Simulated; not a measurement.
Input:

Input:
```yaml
crystal:
  periodic: [false, false, false]
  atoms:
    - {symbol: Bi, position_ang: [0.00000000, -0.00000000, 0.00000000]}
    - {symbol: F, position_ang: [-1.73297608, -1.14048650, 0.05547693]}
    - {symbol: F, position_ang: [-0.05353946, 1.99693961, 0.56245796]}
    - {symbol: F, position_ang: [1.78651554, -0.85645311, -0.61793489]}
basis:
  gaussian:
    orbitals: def2-TZVPD
hamiltonian:
  xc: {name: r2SCAN}
magnetization: {spin_polarized: true, initial_magnetization: 2}
output: {forces: true}
```

### Question
The input is planar (D3h) BiF3 in a triplet state, not the molecule's ground state, which is a pyramidal closed-shell singlet. Which total energy does the run end on?

### Answer
-514.24836 Eh (unrestricted r2SCAN/def2-TZVPD, triplet, ⟨S²⟩ = 2.009, with the def2 effective core potential on Bi). The basis has 176 functions.
